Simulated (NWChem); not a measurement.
System: AlNH3ClF2; SMILES of its parts N.[Al]([F])([Cl])[F]

NWChem input:

```
start job
memory heap 200 mb stack 900 mb global 1100 mb
geometry units angstroms noautoz
  Al     0.017499    -0.255518     0.270690
  F      1.551767    -0.696436     0.762593
  F     -1.255844    -1.099171     0.946879
  Cl    -0.303073     1.795270    -0.130692
  N      0.012501    -1.062144    -1.566528
  H     -0.136339    -0.352864    -2.286564
  H     -0.730882    -1.759271    -1.643354
  H      0.904835    -1.525072    -1.750767
end
basis spherical
  * library def2-svp
end
dft
  xc xpbe96 cpbe96
  iterations 150
  mulliken
end
task dft energy
```

Output (shortened):

```
             Northwest Computational Chemistry Package (NWChem) 7.3.0
             --------------------------------------------------------

 CS  symmetry detected

                             Geometry "geometry" -> ""
                             -------------------------

 Output coordinates in angstroms (scale by  1.889725989 to convert to a.u.)

  No.       Tag          Charge          X              Y              Z
 ---- ---------------- ---------- -------------- -------------- --------------
    1 Al                  13.0000     0.24051554    -0.28813876     0.00000000
    2 F                    9.0000     0.75057368    -1.00263252     1.42116408
    3 F                    9.0000     0.75057368    -1.00263252    -1.42116408
    4 Cl                  17.0000     0.06813010     1.81896555     0.00000000
    5 N                    7.0000    -1.67690868    -0.87934196     0.00000000
    6 H                    1.0000    -2.31486054    -0.08140679     0.00000000
    7 H                    1.0000    -1.87100941    -1.44621234    -0.82794232
    8 H                    1.0000    -1.87100941    -1.44621234     0.82794232

 Effective nuclear repulsion energy (a.u.)     298.3536243586

      Symmetry information
      --------------------

 Group name             Cs
 Group number              2
 Group order               2
 No. of unique centers     6

  pbe96 is a nonlocal functional; adding pw91lda local functional.

                                 NWChem DFT Module
                                 -----------------

 Summary of "ao basis" -> "ao basis" (spherical)
 ------------------------------------------------------------------------------
       Tag                 Description            Shells   Functions and Types
 ---------------- ------------------------------  ------  ---------------------
 Al                         def2-svp                 8       18   4s3p1d
 F                          def2-svp                 6       14   3s2p1d
 Cl                         def2-svp                 8       18   4s3p1d
 N                          def2-svp                 6       14   3s2p1d
 H                          def2-svp                 3        5   2s1p

      Symmetry analysis of basis
      --------------------------

        a'         59
        a"         34

            General Information
            -------------------
          SCF calculation type: DFT
          Wavefunction type:  closed shell.
          No. of atoms     :     8
          No. of electrons :    58
           Alpha electrons :    29
            Beta electrons :    29
          Charge           :     0
          Spin multiplicity:     1
          Use of symmetry is: on ; symmetry adaption is: on
          Maximum number of iterations: 150
          AO basis - number of functions:    93
                     number of shells:    43
          Convergence on energy requested:  1.00D-06
          Convergence on density requested:  1.00D-05
          Convergence on gradient requested:  5.00D-04

              XC Information
              --------------
          PerdewBurkeErnzerhof Exchange Functional  1.000
            Perdew 1991 LDA Correlation Functional  1.000 local
           PerdewBurkeErnz. Correlation Functional  1.000 non-local

             Grid Information
             ----------------
          Grid used for XC integration:  medium
          Radial quadrature: Mura-Knowles
          Angular quadrature: Lebedev.
          Tag              B.-S. Rad. Rad. Pts. Rad. Cut. Ang. Pts.
          ---              ---------- --------- --------- ---------
          Al                  1.25       88           8.0       590
          F                   0.50       49          10.0       434
          Cl                  1.00       88          10.0       590
          N                   0.65       49           8.0       434
          H                   0.35       45          10.0       434
          Grid pruning is: on
          Number of quadrature shells:   364
          Spatial weights used:  Erf1

      Superposition of Atomic Density Guess
      -------------------------------------

 Sum of atomic energies:        -955.44197776

      Non-variational initial energy
      ------------------------------

 Total energy =    -956.439254
 1-e energy   =   -1918.820633
 2-e energy   =     664.027755
 HOMO         =      -0.445099
 LUMO         =       0.008922

      Symmetry analysis of molecular orbitals - initial
      -------------------------------------------------

  Numbering of irreducible representations:

     1 a'          2 a"

  Orbital symmetries:

     1 a'          2 a'          3 a'          4 a"          5 a'
     6 a'          7 a'          8 a'          9 a"         10 a'
    11 a"         12 a'         13 a'         14 a'         15 a"
    16 a'         17 a'         18 a'         19 a"         20 a'
    21 a'         22 a"         23 a"         24 a'         25 a"
    26 a'         27 a'         28 a"         29 a'         30 a'
    31 a'         32 a"         33 a'         34 a'         35 a"
    36 a'         37 a'         38 a'         39 a'

     ---------------------------------------------
      Total Density - Mulliken Population Analysis
     ---------------------------------------------

    Atom       Charge   Shell Charges
 -----------   ------   -------------------------------------------------------
    1 Al  13    11.50   2.00  1.99  0.55  0.03  5.93  0.50  0.23  0.26
    2 F    9     9.68   1.99  1.15  0.79  3.57  2.18  0.00
    3 F    9     9.68   1.99  1.15  0.79  3.57  2.18  0.00
    4 Cl  17    17.49   2.00  1.99  1.23  0.72  5.94  2.18  3.42  0.01
    5 N    7     7.42   1.99  1.00  0.40  2.46  1.57  0.01
    6 H    1     0.74   0.58  0.12  0.04
    7 H    1     0.74   0.58  0.12  0.04
    8 H    1     0.74   0.58  0.12  0.04

   convergence    iter        energy       DeltaE   RMS-Dens  Diis-err
 ---------------- ----- ----------------- --------- --------- ---------
 d= 0,ls=0.0,diis     1   -958.0101559123 -1.26D+03  2.28D-02  1.19D+00
 d= 0,ls=0.0,diis     2   -957.7431068986  2.67D-01  1.40D-02  4.56D+00
 d= 0,ls=0.0,diis     3   -958.1336572263 -3.91D-01  1.99D-03  3.33D-02
 d= 0,ls=0.0,diis     4   -958.1355408426 -1.88D-03  1.02D-03  1.02D-02
 d= 0,ls=0.0,diis     5   -958.1369113177 -1.37D-03  1.27D-04  2.49D-04
  Resetting Diis
 d= 0,ls=0.0,diis     6   -958.1369418712 -3.06D-05  3.32D-05  1.69D-05
 d= 0,ls=0.0,diis     7   -958.1369434659 -1.59D-06  2.53D-05  2.39D-06
 d= 0,ls=0.0,diis     8   -958.1369430189  4.47D-07  1.56D-05  6.56D-06
 d= 0,ls=0.0,diis     9   -958.1369437275 -7.09D-07  1.02D-06  1.42D-08

         Total DFT energy =     -958.136943727507
      One electron energy =    -1923.591575092880
           Coulomb energy =      742.534873735397
    Exchange-Corr. energy =      -75.433866728628
 Nuclear repulsion energy =      298.353624358604

 Numeric. integr. density =       58.000003254712

                  Occupations of the irreducible representations
                  ----------------------------------------------

                     irrep           alpha         beta
                     --------     --------     --------
                     a'               20.0         20.0
                     a"                9.0          9.0

                       DFT Final Molecular Orbital Analysis
                       ------------------------------------

 Vector   27  Occ=2.000000D+00  E=-2.997822D-01  Symmetry=a'
              MO Center=  3.0D-01,  2.1D-01,  4.1D-13, r^2= 4.1D+00
   Bfn.  Coefficient  Atom+Function         Bfn.  Coefficient  Atom+Function
  ----- ------------  ---------------      ----- ------------  ---------------
    58      0.390613  4 Cl py                55      0.305724  4 Cl py
    23     -0.303949  2 F  py                37     -0.303949  3 F  py
    26      0.198213  2 F  py                40      0.198213  3 F  py
    52      0.179991  4 Cl py                68     -0.143743  5 N  px
    22     -0.131127  2 F  px                36     -0.131127  3 F  px

 Vector   28  Occ=2.000000D+00  E=-2.637477D-01  Symmetry=a'
              MO Center=  6.0D-02,  1.7D+00, -9.7D-16, r^2= 1.5D+00
   Bfn.  Coefficient  Atom+Function         Bfn.  Coefficient  Atom+Function
  ----- ------------  ---------------      ----- ------------  ---------------
    57      0.624200  4 Cl px                54      0.454783  4 Cl px
    51      0.267758  4 Cl px                67      0.083833  5 N  s
    11      0.077115  1 Al px                80     -0.063329  6 H  s
    58      0.059832  4 Cl py                69     -0.058283  5 N  py
    14      0.056756  1 Al d -2              23      0.045875  2 F  py

 Vector   29  Occ=2.000000D+00  E=-2.584650D-01  Symmetry=a"
              MO Center=  1.3D-01,  1.5D+00,  5.8D-15, r^2= 2.0D+00
   Bfn.  Coefficient  Atom+Function         Bfn.  Coefficient  Atom+Function
  ----- ------------  ---------------      ----- ------------  ---------------
    59      0.610647  4 Cl pz                56      0.447936  4 Cl pz
    53      0.262928  4 Cl pz                23      0.142486  2 F  py
    37     -0.142486  3 F  py                26     -0.101759  2 F  py
    40      0.101759  3 F  py                13      0.077903  1 Al pz
    15      0.041341  1 Al d -1              24      0.039339  2 F  pz

 Vector   30  Occ=0.000000D+00  E=-3.394339D-02  Symmetry=a'
              MO Center= -1.7D+00, -8.9D-01,  7.1D-15, r^2= 4.8D+00
   Bfn.  Coefficient  Atom+Function         Bfn.  Coefficient  Atom+Function
  ----- ------------  ---------------      ----- ------------  ---------------
    67      1.246194  5 N  s                 85     -0.598573  7 H  s
    90     -0.598573  8 H  s                 80     -0.587967  6 H  s
     4     -0.547607  1 Al s                 66      0.294530  5 N  s
    71     -0.156323  5 N  px                58     -0.141393  4 Cl py
    65      0.142033  5 N  s                 50      0.128471  4 Cl s

 Vector   31  Occ=0.000000D+00  E= 2.723597D-02  Symmetry=a'
              MO Center=  7.5D-01, -6.8D-02, -7.3D-14, r^2= 4.9D+00
   Bfn.  Coefficient  Atom+Function         Bfn.  Coefficient  Atom+Function
  ----- ------------  ---------------      ----- ------------  ---------------
     4      1.002544  1 Al s                 67      0.499231  5 N  s
    80     -0.416026  6 H  s                 11      0.411349  1 Al px
    50     -0.276935  4 Cl s                 58      0.266158  4 Cl py
    85     -0.248564  7 H  s                 90     -0.248564  8 H  s
    21     -0.239684  2 F  s                 35     -0.239684  3 F  s

 Vector   32  Occ=0.000000D+00  E= 4.459167D-02  Symmetry=a'
              MO Center= -2.2D+00, -5.0D-01, -9.6D-13, r^2= 3.3D+00
   Bfn.  Coefficient  Atom+Function         Bfn.  Coefficient  Atom+Function
  ----- ------------  ---------------      ----- ------------  ---------------
    80      1.463483  6 H  s                 72     -0.724101  5 N  py
    85     -0.725411  7 H  s                 90     -0.725411  8 H  s
    69      0.374115  5 N  py                71      0.248363  5 N  px
    79      0.246870  6 H  s                 68     -0.126025  5 N  px
    84     -0.125442  7 H  s                 89     -0.125442  8 H  s

     ---------------------------------------------
      Total Density - Mulliken Population Analysis
     ---------------------------------------------

    Atom       Charge   Shell Charges
 -----------   ------   -------------------------------------------------------
    1 Al  13    12.23   2.00  1.98  0.66 -0.05  5.92  0.82  0.45  0.45
    2 F    9     9.37   1.99  1.12  0.81  3.34  2.11  0.00
    3 F    9     9.37   1.99  1.12  0.81  3.34  2.11  0.00
    4 Cl  17    17.32   2.00  1.98  1.26  0.69  5.93  2.16  3.29  0.01
    5 N    7     7.19   1.99  1.00  0.38  2.48  1.33  0.01
    6 H    1     0.84   0.69  0.10  0.05
    7 H    1     0.83   0.69  0.09  0.05
    8 H    1     0.83   0.69  0.09  0.05

     -------------------------------------------
      Total Density - Lowdin Population Analysis
     -------------------------------------------

    Atom       Charge   Shell Charges
 -----------   ------   -------------------------------------------------------
    1 Al  13    12.87   2.00  1.92  0.49  0.18  5.81  0.98  0.68  0.80
    2 F    9     9.22   1.98  1.01  0.77  3.21  2.25  0.00
    3 F    9     9.22   1.98  1.01  0.77  3.21  2.25  0.00
    4 Cl  17    17.09   2.00  1.95  1.04  0.78  5.82  2.27  3.21  0.01
    5 N    7     6.92   1.97  0.69  0.40  2.23  1.61  0.03
    6 H    1     0.89   0.58  0.19  0.12
    7 H    1     0.89   0.58  0.19  0.12
    8 H    1     0.89   0.58  0.19  0.12

     Multipole analysis of the density
     ---------------------------------

     L   x y z        total         alpha         beta         nuclear
     -   - - -        -----         -----         ----         -------
     0   0 0 0     -0.000000    -29.000000    -29.000000     58.000000

     1   1 0 0     -2.357058     -1.178529     -1.178529     -0.000000
     1   0 1 0     -0.811813     -0.405907     -0.405907     -0.000000
     1   0 0 1     -0.000000     -0.000000     -0.000000      0.000000

     2   2 0 0    -22.765858    -88.188515    -88.188515    153.611173
     2   1 1 0      4.857498     -3.967319     -3.967319     12.792135
     2   1 0 1     -0.000000     -0.000000     -0.000000      0.000000
     2   0 2 0    -31.602779   -167.613398   -167.613398    303.624018
     2   0 1 1      0.000000      0.000000      0.000000      0.000000
     2   0 0 2    -33.481510    -84.101222    -84.101222    134.720934
```

Level: PBE/def2-SVP. Structure relaxed at the PBE0/def2-SVP level.
